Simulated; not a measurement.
Results of a calculation; reference values are marked as such.
Pa73+, configuration [Ar]. Level of theory: scalar-relativistic Kohn-Sham, SCAN, spin-polarised, spherical densities, finite nucleus; meta-GGA in the generalised Kohn-Sham scheme; Fermi nuclear charge, rms radius 5.6995 fm (a radial shooting solver on a logarithmic mesh with Libxc functionals).

Normalised radial functions P(r) = r R(r), r in bohr:

r,2p,3p
0.0006843,0.0208,0.0119
0.0008493,0.0294,0.0168
0.001046,0.0411,0.0235
0.001298,0.0581,0.0332
0.001611,0.0820,0.0469
0.001999,0.1158,0.0661
0.002461,0.1610,0.0919
0.003055,0.2262,0.1289
0.003791,0.3165,0.1802
0.004705,0.4408,0.2504
0.005793,0.6022,0.3412
0.00719,0.8250,0.4656
0.008923,1.1162,0.6263
0.01107,1.4860,0.8265
0.01363,1.9193,1.0544
0.01692,2.4409,1.3146
0.021,3.0029,1.5675
0.02607,3.5452,1.7580
0.03209,3.9630,1.8059
0.03983,4.1790,1.6186
0.04943,4.0725,1.1020
0.06135,3.5991,0.2308
0.07614,2.8192,-0.8970
0.09375,1.9360,-1.9843
0.1164,1.0954,-2.7653
0.1444,0.4962,-2.8998
0.1792,0.1699,-2.3681
0.2207,0.0438,-1.5177
0.2739,0.0070,-0.7106
0.3399,0.0007,-0.2323
0.4218,0.0000,-0.0491

2p: eigenvalue -23708 eV, 0 radial nodes, <r> = 0.0536 bohr, 90 % of the charge inside 0.0874 bohr. 3p: eigenvalue -9667.3 eV, 1 radial node at r = 0.0643 bohr, <r> = 0.143 bohr, 90 % of the charge inside 0.213 bohr.

Empty levels of this run are not shown, since the potential may be unsettled where no density lies.

The calculation behind this took 0.07 s on one thread (processor not recorded).
